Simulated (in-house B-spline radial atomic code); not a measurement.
Orbital energies and mean radii along the 39-electron series, configuration [Kr] 4d3. The effective charge is n√(-2ε), a non-relativistic measure. Computed with a B-spline radial code for spherical atoms: non-relativistic Hartree-Fock, average of the configuration, point nuclei.

For ions that NIST doesn't list, the configuration is carried over from the isoelectronic series.

This level leaves out relativity, spin-orbit splitting included, which matters for heavy ions.

| ion | Z | energy of 3d (Eh) | mean radius of 3d (bohr) | energy of 4s (Eh) | mean radius of 4s (bohr) | energy of 2s (Eh) | mean radius of 2s (bohr) | energy of 3p (Eh) | mean radius of 3p (bohr) | effective charge of 3d |
| --- | --- | --- | --- | --- | --- | --- | --- | --- | --- | --- |
| Fm61+ | 100 | -297.01 | 0.12491 | -161.4 | 0.29589 | -915.18 | 0.062952 | -317.84 | 0.14455 | 73.117 |
| Md62+ | 101 | -305.25 | 0.12344 | -165.97 | 0.29225 | -936.58 | 0.062301 | -326.34 | 0.1429 | 74.125 |
| No63+ | 102 | -313.6 | 0.122 | -170.61 | 0.2887 | -958.22 | 0.061664 | -334.94 | 0.14129 | 75.132 |
| Lr64+ | 103 | ? | ? | ? | ? | ? | ? | ? | ? | ? |
| Rf65+ | 104 | -330.64 | 0.11922 | -180.07 | 0.28187 | -1002.25 | 0.060426 | -352.49 | 0.13817 | 77.146 |
| Db66+ | 105 | -339.32 | 0.11787 | -184.9 | 0.27857 | -1024.65 | 0.059826 | -361.43 | 0.13666 | 78.153 |
| Sg67+ | 106 | -348.12 | 0.11656 | -189.78 | 0.27535 | -1047.29 | 0.059237 | -370.49 | 0.13518 | 79.159 |
| Bh68+ | 107 | -357.03 | 0.11528 | -194.73 | 0.2722 | -1070.18 | 0.05866 | -379.65 | 0.13374 | 80.166 |
| Hs69+ | 108 | ? | ? | ? | ? | ? | ? | ? | ? | ? |
| Mt70+ | 109 | -375.18 | 0.11279 | -204.82 | 0.26612 | -1116.72 | 0.057539 | -398.31 | 0.13094 | 82.178 |
| Ds71+ | 110 | -384.42 | 0.11159 | -209.96 | 0.26318 | -1140.36 | 0.056994 | -407.81 | 0.12958 | 83.184 |
| Rg72+ | 111 | -393.78 | 0.11041 | -215.16 | 0.2603 | -1164.26 | 0.05646 | -417.42 | 0.12825 | 84.19 |
| Cn73+ | 112 | -403.24 | 0.10926 | -220.42 | 0.25749 | -1188.4 | 0.055935 | -427.14 | 0.12695 | 85.196 |
| Fl75+ | 114 | -422.5 | 0.10703 | -231.14 | 0.25204 | -1237.44 | 0.054914 | -446.91 | 0.12443 | 87.207 |
| Mc76+ | 115 | ? | ? | ? | ? | ? | ? | ? | ? | ? |
| Lv77+ | 116 | -442.21 | 0.10488 | -242.1 | 0.24683 | -1287.48 | 0.05393 | -467.13 | 0.122 | 89.218 |
| Ts78+ | 117 | -452.23 | 0.10384 | -247.68 | 0.2443 | -1312.88 | 0.053451 | -477.41 | 0.12082 | 90.223 |
| Og79+ | 118 | -462.37 | 0.10282 | -253.31 | 0.24182 | -1338.52 | 0.05298 | -487.8 | 0.11967 | 91.228 |

(1) Fill in the row of Lr64+.

(2) Fill in the row of Hs69+.

(3) Fill in the row of Mc76+.

(4) How does the screening of 3d change?

Answers

(1) energy of 3d (Eh): -322.06; mean radius of 3d (bohr): 0.12059; energy of 4s (Eh): -175.31; mean radius of 4s (bohr): 0.28524; energy of 2s (Eh): -980.11; mean radius of 2s (bohr): 0.061039; energy of 3p (Eh): -343.66; mean radius of 3p (bohr): 0.13971; effective charge of 3d: 76.139.

(2) energy of 3d (Eh): -366.05; mean radius of 3d (bohr): 0.11402; energy of 4s (Eh): -199.75; mean radius of 4s (bohr): 0.26912; energy of 2s (Eh): -1093.33; mean radius of 2s (bohr): 0.058094; energy of 3p (Eh): -388.93; mean radius of 3p (bohr): 0.13232; effective charge of 3d: 81.172.

(3) energy of 3d (Eh): -432.3; mean radius of 3d (bohr): 0.10594; energy of 4s (Eh): -236.59; mean radius of 4s (bohr): 0.24941; energy of 2s (Eh): -1262.34; mean radius of 2s (bohr): 0.054418; energy of 3p (Eh): -456.97; mean radius of 3p (bohr): 0.1232; effective charge of 3d: 88.213.

(4) Z less the effective charge goes from 26.88 at Z = 100 to 26.77 at Z = 118.

Timing: 18 timed runs behind this took 0.04 to 0.07 s of wall time each (median 0.07 s), on one thread (processor not recorded).
